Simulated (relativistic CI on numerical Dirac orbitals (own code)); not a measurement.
# Og⁹⁵⁺: computed level list

Method of calculation: Dirac-Coulomb-Breit CI, orbitals from a KLI potential per configuration, QED by a radiative potential, unscaled Slater integrals (own radial code, finite nucleus).

Configurations in the expansion (outside the closed core [Ne]): 3s2.3p6.3d5, 3s2.3p5.3d6, 3s2.3p4.3d7, 3s.3p6.3d6, 3p6.3d7, 3s2.3p6.3d4.4s, 3s.3p5.3d7, 3s2.3p6.3d4.4p, 3s2.3p6.3d4.4d, 3s2.3p4.3d6.4s, 3s2.3p5.3d5.4s, 3s2.3p6.3d3.4s2, 3s2.3p6.3d4.4f, 3s2.3p4.3d6.4p, 3s2.3p6.3d3.4s.4p, 3s2.3p5.3d5.4p, 3s2.3p6.3d3.4s.4d, 3s2.3p5.3d4.4s2, 3s2.3p6.3d3.4p2, 3s2.3p6.3d4.5s, 3s.3p5.3d6.4s, 3s2.3p6.3d4.5d, 3s.3p6.3d5.4s, 3s2.3p6.3d4.5g, 3s2.3p6.3d3.4d2, 3p6.3d5.4s2. Levels of other configurations are missing.

The lowest level is 3s2.3p6.3d5 2D_5/2, with 30 % of that term; Hund's rules for 3s2.3p6.3d5 give 6S with J = 5/2, of which the calculation keeps J, while another term leads.

| No. | Configuration | Term | J | E (Ry) | % | Landé g | jj configuration (%) |
| --- | --- | --- | --- | --- | --- | --- | --- |
| 1 | 3s2.3p6.3d5 | 2D | 5/2 | 0.000 | 30 | 1.180 | 3d5/2 (100) |
| 2 | 3s2.3p6.3d5 | 4P | 5/2 | 44.806 | 27 | 1.275 | 3d3/2^3 3d5/2^2 (100) |
| 3 | 3s2.3p6.3d5 | 2H | 11/2 | 45.819 | 49 | 1.060 | 3d3/2^3 3d5/2^2 (100) |
| 4 | 3s2.3p6.3d5 | 4G | 7/2 | 46.031 | 28 | 1.139 | 3d3/2^3 3d5/2^2 (100) |
| 5 | 3s2.3p6.3d5 | 4D | 3/2 | 46.562 | 35 | 1.060 | 3d3/2^3 3d5/2^2 (100) |
| 6 | 3s2.3p6.3d5 | 2G | 9/2 | 46.904 | 40 | 1.099 | 3d3/2^3 3d5/2^2 (100) |
| 7 | 3s2.3p6.3d5 | 2D | 5/2 | 47.638 | 45 | 1.095 | 3d3/2^3 3d5/2^2 (100) |
| 8 | 3s2.3p6.3d5 | 2G | 7/2 | 48.148 | 39 | 1.032 | 3d3/2^3 3d5/2^2 (100) |
| 9 | 3s2.3p6.3d5 | 2S | 1/2 | 48.679 | 39 | 1.623 | 3d3/2^3 3d5/2^2 (100) |
| 10 | 3s2.3p6.3d5 | 2D | 3/2 | 51.143 | 69 | 0.798 | 3d3/2^3 3d5/2^2 (100) |
| 11 | 3p5.3d6(3F) | 4G° | 11/2 | 88.609 | 44 | 1.214 | 3p3/2^3 3d5/2^2 (100) |
| 12 | 3p5.3d6(1D) | 2D° | 5/2 | 89.927 | 32 | 1.195 | 3p3/2^3 3d5/2^2 (100) |
| 13 | 3p5.3d6(3F) | 4F° | 9/2 | 90.053 | 38 | 1.199 | 3p3/2^3 3d5/2^2 (100) |
| 14 | 3p5.3d6(3P) | 4D° | 7/2 | 90.662 | 36 | 1.228 | 3p3/2^3 3d5/2^2 (100) |
| 15 | 3s2.3p6.3d5 | 6S | 5/2 | 90.821 | 41 | 1.321 | 3d3/2^2 3d5/2^3 (100) |
| 16 | 3s2.3p6.3d5 | 4G | 11/2 | 91.552 | 52 | 1.070 | 3d3/2^2 3d5/2^3 (100) |
| 17 | 3p5.3d6(1D) | 2P° | 1/2 | 91.685 | 44 | 1.058 | 3p3/2^3 3d5/2^2 (100) |
| 18 | 3s2.3p6.3d5 | 2I | 13/2 | 91.886 | 100 | 1.042 | 3d3/2^2 3d5/2^3 (100) |
| 19 | 3s2.3p6.3d5 | 4D | 7/2 | 91.893 | 53 | 1.187 | 3d3/2^2 3d5/2^3 (100) |
| 20 | 3s2.3p6.3d5 | 4G | 9/2 | 91.965 | 66 | 1.117 | 3d3/2^2 3d5/2^3 (100) |
| 21 | 3s2.3p6.3d5 | 2F | 5/2 | 93.188 | 43 | 1.002 | 3d3/2^2 3d5/2^3 (100) |
| 22 | 3s2.3p6.3d5 | 4D | 1/2 | 93.191 | 80 | 0.362 | 3d3/2^2 3d5/2^3 (100) |
| 23 | 3s2.3p6.3d5 | 4P | 3/2 | 93.247 | 54 | 1.129 | 3d3/2^2 3d5/2^3 (100) |
| 24 | 3p5.3d6(3F) | 2F° | 7/2 | 93.419 | 30 | 1.174 | 3p3/2^3 3d5/2^2 (100) |
| 25 | 3s2.3p6.3d5 | 2H | 9/2 | 93.710 | 55 | 1.067 | 3d3/2^2 3d5/2^3 (100) |
| 26 | 3s2.3p6.3d5 | 2G | 7/2 | 93.988 | 61 | 0.953 | 3d3/2^2 3d5/2^3 (100) |
| 27 | 3s2.3p6.3d5 | 2D | 3/2 | 94.414 | 80 | 0.843 | 3d3/2^2 3d5/2^3 (100) |
| 28 | 3s2.3p6.3d5 | 4F | 5/2 | 94.671 | 67 | 1.028 | 3d3/2^2 3d5/2^3 (100) |
| 29 | 3p5.3d6(1S) | 2P° | 3/2 | 94.729 | 37 | 1.270 | 3p3/2^3 3d5/2^2 (99) |
| 30 | 3s2.3p6.3d5 | 2G | 7/2 | 95.292 | 50 | 1.000 | 3d3/2^2 3d5/2^3 (100) |
| 31 | 3s2.3p6.3d5 | 4P | 1/2 | 95.540 | 53 | 1.706 | 3d3/2^2 3d5/2^3 (99) |
| 32 | 3p5.3d6(3F) | 2D° | 5/2 | 96.185 | 30 | 1.154 | 3p3/2^3 3d5/2^2 (100) |
| 33 | 3p5.3d6(1S) | 2P° | 3/2 | 96.343 | 28 | 1.266 | 3p3/2^3 3d5/2^2 (100) |
| 34 | 3s2.3p6.3d5 | 2G | 9/2 | 96.512 | 82 | 1.087 | 3d3/2^2 3d5/2^3 (100) |
| 35 | 3s2.3p6.3d5 | 2P | 3/2 | 98.882 | 74 | 1.151 | 3d3/2^2 3d5/2^3 (100) |
| 36 | 3s2.3p6.3d5 | 2D | 5/2 | 99.550 | 84 | 1.151 | 3d3/2^2 3d5/2^3 (100) |
| 37 | 3p5.3d6(5D) | 6F° | 11/2 | 134.084 | 46 | 1.210 | 3p3/2^3 3d3/2^3 3d5/2^3 (100) |
| 38 | 3p5.3d6(3G) | 4H° | 13/2 | 134.410 | 66 | 1.146 | 3p3/2^3 3d3/2^3 3d5/2^3 (100) |
| 39 | 3p5.3d6(5D) | 6F° | 9/2 | 134.507 | 35 | 1.284 | 3p3/2^3 3d3/2^3 3d5/2^3 (100) |
| 40 | 3p5.3d6(3H) | 4I° | 15/2 | 135.181 | 63 | 1.115 | 3p3/2^3 3d3/2^3 3d5/2^3 (100) |
| 41 | 3p5.3d6(3P) | 4P° | 5/2 | 135.629 | 24 | 1.230 | 3p3/2^3 3d3/2^3 3d5/2^3 (100) |
| 42 | 3p5.3d6(3F) | 2D° | 3/2 | 135.655 | 31 | 0.988 | 3p3/2^3 3d3/2^3 3d5/2^3 (100) |
| 43 | 3p5.3d6(3F) | 4F° | 7/2 | 135.678 | 31 | 1.296 | 3p3/2^3 3d3/2^3 3d5/2^3 (100) |
| 44 | 3p5.3d6(5D) | 6D° | 9/2 | 135.775 | 23 | 1.189 | 3p3/2^3 3d3/2^3 3d5/2^3 (100) |
| 45 | 3p5.3d6(3G) | 2F° | 7/2 | 136.046 | 35 | 1.102 | 3p3/2^3 3d3/2^3 3d5/2^3 (100) |

Energies count from the lowest computed level; ° marks odd parity. Percentages are summed over parent terms; the parents shown are those of the largest component, closed shells are left out there. Filled j subshells are mostly left out of the jj labels.

The mean weight of the leading LS term, summed over parents, in these 45 levels is 48 %, and that of the leading jj configuration (from the same eigenvectors) 100 %, so jj coupling describes them better and the LS labels are nominal.

At this charge energies of transitions that change n are usually good to better than 1 %, and those within a shell (Δn = 0) to a few per cent.

LS names give the leading component of a level, which can be under half, so a name can repeat, a term be missing and a line seem to break the LS rules.

Time and hardware: the run behind this needed 15 s of wall time on one thread (processor not recorded).
